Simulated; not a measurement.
Conformers of C2H8GeOSe (`C[O][GeH]([CH3])[SeH]`), each relaxed with PBE0-D4/def2-TZVP. CBS adds the triple-zeta coupled-cluster correction to the MP2 limit.

Outer-core shells of Ge, Se are correlated without core-valence functions. Scalar relativity is left out up to krypton. Spin–orbit coupling is left out.

Not all of them had a frequency check.

Conformer A:

Cartesian coordinates in Å:
```
C 0.207 -1.398 1.393
O 0.385 -0.009 1.514
Ge 0.468 0.996 0.048
C -1.229 0.940 -0.900
Se 2.200 0.240 -1.370
H 0.992 -1.860 0.781
H 0.255 -1.832 2.394
H -0.769 -1.656 0.959
H 0.869 2.375 0.585
H -1.432 -0.072 -1.252
H -2.032 1.250 -0.230
H -1.196 1.611 -1.759
H 1.280 -0.585 -2.163
```

Conformer B:

Z-matrix (Å, degrees):
```
C
O 1 1.407
H 1 1.097 2 112.0
H 1 1.092 2 107.9 3 -119.1
H 1 1.098 2 112.1 3 122.0
Ge 2 1.779 1 119.5 3 -55.4
Se 6 2.362 2 110.1 1 58.6
C 6 1.944 2 111.0 1 -59.0
H 6 1.534 2 103.1 1 177.2
H 7 1.468 6 92.5 2 66.9
H 8 1.091 6 110.4 2 65.9
H 8 1.091 6 109.5 2 -54.2
H 8 1.091 6 109.9 2 -174.0
```

Which is lowest in electronic energy at CCSD(T)/CBS (frozen core, def2 sets), and by how much? (Estimate.)

The calculation gave: B; A lies 1.3 kJ/mol higher. Gaps under about 2 kJ/mol don't settle the order.

Give the energies relative to B (kJ/mol) with PBE-D4/def2-TZVPP, ωB97M-V/def2-TZVPP, B2PLYP/def2-TZVPP, CCSD/def2-TZVPP, MP2/def2-QZVPP, HF/CBS(def2), CCSD/CBS(def2). (An estimate is asked.)

Computed: 
| level | A |
| --- | --- |
| PBE-D4/def2-TZVPP | 1.3 |
| ωB97M-V/def2-TZVPP | 1.3 |
| B2PLYP/def2-TZVPP | 1.6 |
| CCSD/def2-TZVPP | 1.5 |
| MP2/def2-QZVPP | 1.5 |
| HF/CBS(def2) | 1.9 |
| CCSD/CBS(def2) | 1.4 |

Wall times of runs on species here (13 atoms): PBE-D4/def2-TZVPP single point (2 runs), 3 to 12 s each; PBE0-D4/def2-TZVPP single point (2 runs), 2.5 to 15 s each; wB97M-V/def2-TZVPP single point (2 runs), 9 to 14 s each; MP2/def2-QZVPP single point (2 runs), 8 to 16 s each; CCSD(T)/def2-TZVPP single point (2 runs), 11 to 23 s each; PBE0-D4/def2-TZVP relaxation (2 runs), 45 to 52 s each. They ran on one NVIDIA H100 GPU, with 2 threads of AMD EPYC 7R13. The hosts and some GPUs were shared with other jobs. The program was a development build.
